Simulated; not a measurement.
Total energies of BCl2Ph (C₆H₅BCl₂) from the program at ωB97M-V/def2-TZVPD, gas phase (1 Eh = 27.2114 eV = 2625.5 kJ/mol). The reference geometry is relaxed at PBE-D4/def2-SVP.

Cartesian coordinates in Å:
```
B -0.3494 -1.9233 1.3725
Cl -0.0299 -3.5559 0.7725
Cl -0.9387 -1.7773 3.0335
C -0.1225 -0.6736 0.4806
C 0.3496 -0.8015 -0.8504
C 0.5550 0.3246 -1.6562
C 0.2922 1.6077 -1.1472
C -0.1764 1.7598 0.1688
C -0.3807 0.6314 0.9717
H 0.5556 -1.8065 -1.2493
H 0.9220 0.2049 -2.6870
H 0.4535 2.4943 -1.7799
H -0.3825 2.7646 0.5679
H -0.7478 0.7508 2.0025
```

| state | geometry | energy (Eh) |
| --- | --- | --- |
| charge 0 singlet | reference | -1176.96756 |
| charge -1 doublet | reference | -1176.98629 |
| free B atom (doublet) | – | -24.64968 |
| free Cl atom (doublet) | – | -460.12609 |
| free C atom (triplet) | – | -37.84643 |
| free H atom (doublet) | – | -0.49411 |

Q: Work out the vertical electron affinity, to the doublet.

A: E(charge 0 singlet) − E(charge -1 doublet) = -1176.96756 − (-1176.98629) = 0.01873 Eh = 0.51 eV.

Q: What is the binding energy per atom against free atoms?

A: Atoms: 1 × (-24.64968) + 2 × (-460.12609) + 6 × (-37.84643) + 5 × (-0.49411) = -1174.45099 Eh. Binding: -1174.45099 − (-1176.96756) = 2.51657 Eh = 68.48 eV, or 4.89 eV for each of 14 atoms (no zero-point energy, no counterpoise term).

Cost: of two timed runs behind this (wB97M-V/def2-TZVPD single point; inputs of 14 atoms), the shorter took 14 s of wall time and the longer 15 s, on one NVIDIA H100 GPU, with 2 threads of AMD EPYC 7R13. The hosts and some GPUs were shared, so the times are rough. The program was a development build.
